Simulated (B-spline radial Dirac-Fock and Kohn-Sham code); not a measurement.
Form factor and incoherent scattering function of Yb⁶⁺

System: the Yb⁶⁺ ion, [Kr] 4d10 4f12 5s2 5p4.

Input of the calculation (task.json; shells as n, l, electrons):

```json
{"items": [{
  "Z": 70,
  "q": 6,
  "cfg": [[1, 0, 2], [2, 0, 2], [2, 1, 6], [3, 0, 2], [3, 1, 6], [3, 2, 10], [4, 0, 2], [4, 1, 6], [4, 2, 10], [4, 3, 12], [5, 0, 2], [5, 1, 4]],
  "A": 174,
  "rrms": 5.3108,
  "do": ["scatter"],
  "s": [0.0, 0.05, 0.07, 0.09, 0.11, 0.13, 0.17, 0.21, 0.26, 0.32, 0.4, 0.5, 0.63, 0.78, 0.98, 1.22, 1.52, 1.9, 2.37, 2.96, 3.69, 4.61, 5.75],
  "pz": [0, 0.1, 0.2, 0.3, 0.4, 0.5, 0.6, 0.8, 1.0, 1.2, 1.4, 1.6, 1.8, 2.0, 2.5, 3.0, 4.0, 5.0, 7.0, 10.0, 15.0, 20.0, 30.0, 40.0, 60.0, 100.0],
  "hv_scatter": [1000, 2000, 17479.3, 30000, 50000, 100000, 200000, 500000]
}]}
```

Launch: `python xray_run.py task.json out`

These are calculated numbers from an atomic code on a B-spline grid; the model is relativistic Hartree-Fock (Dirac-Fock) wave functions, averaged over the configuration. f₀ is the Fourier transform of the spherical electron density, S the Waller-Hartree incoherent function, and s = sin θ/λ.

```csv
s (Å⁻¹),f₀,S
0,64.000,0.000
0.05,63.561,0.455
0.07,63.148,0.875
0.09,62.606,1.413
0.11,61.946,2.051
0.13,61.177,2.770
0.17,59.360,4.376
0.21,57.251,6.095
0.26,54.357,8.254
0.32,50.733,10.727
0.4,46.006,13.746
0.5,40.650,17.108
0.63,34.782,20.952
0.78,29.354,24.865
0.98,23.924,29.423
1.22,19.596,34.150
1.52,16.372,39.140
1.9,13.694,43.907
2.37,10.850,47.901
2.96,7.950,51.317
3.69,5.867,54.293
4.61,4.692,56.896
5.75,3.769,59.043
```

f₀ starts at the number of electrons, 64, and has fallen to half at s ≈ 0.71 Å⁻¹. The sum of ⟨r²⟩ over the electrons is 24.01 bohr².
